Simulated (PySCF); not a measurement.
## Telling isomers of C₅H₆O₂ apart by NMR

PySCF 2.14 calculation with shielding tensors at PBE0/pcSseg-1 (GIAO) and structure optimised with GFN2-xTB; fast rotation and ring inversion assumed for equivalent nuclei, no solvent model, no relativistic terms, one computed conformer.

Shifts are taken against calculated references (same method and geometry level): TMS for 1H (31.72 ppm) and 13C (186.93 ppm). Where no couplings were computed, multiplicities follow the n + 1 count of equivalent neighbours, and m marks all less simple cases (inequivalent or close neighbours, rings, F or P nearby). Shifts are as computed. Against solution values, carbons near 30 ppm lie about +3 ppm off and those near 130 ppm about +5 ppm. Of 1211 compounds with measured shifts, 218 miss one by over three times the rms of a fit or turn the order of signals round; such compounds aren't used in these exercises. OH and NH positions are gas-phase values without hydrogen bonding to other molecules.

(1) Tabulate the signals of `C=CCC(=O)C=O`, `OCc1ccco1` and their relative energies.

(2) What is the quickest way to tell C=CCC(=O)C=O from OCc1ccco1?

Results:

(1) 
```tsv
SMILES	carbon types	δC	δH	E rel. (kcal/mol)
C=CCC(=O)C=O	1×C 2×CH 2×CH2	202.9, 197.6, 139.1, 125.7, 46.7	9.31 (s, 1H), 6.51 (m, 1H), 5.57 (m, 1H), 5.48 (m, 1H), 3.61 (d, 2H)	11.5
OCc1ccco1	1×C 3×CH 1×CH2	161.4, 146.9, 117.5, 114.7, 63.3	7.51 (m, 1H), 6.62 (m, 1H), 6.53 (m, 1H), 4.91 (s, 2H), 0.80 (br s, 1H)	0.0
```

Energies are electronic energies at PBE0/pcSseg-1 on these geometries, without zero-point or thermal terms, each for the one conformer computed, which needn't be the lowest.

(2) Both give the same number of carbon signals, but DEPT or the intensities differ. The first has a terminal =CH2 carbon at 125.7 ppm, the second a substituted aromatic carbon next to the ring oxygen (C) at 161.4 ppm. Their most deshielded carbons lie at 202.9 and 161.4 ppm. In the proton spectra the most deshielded non-exchanging signals are 9.31 (s, 1H) and 7.51 (m, 1H).

Timing: of two timed runs behind this (PBE0/pcSseg-1 NMR shielding; inputs of 13 atoms), the shorter took 13 s of wall time and the longer 14 s, on one thread (processor not recorded).
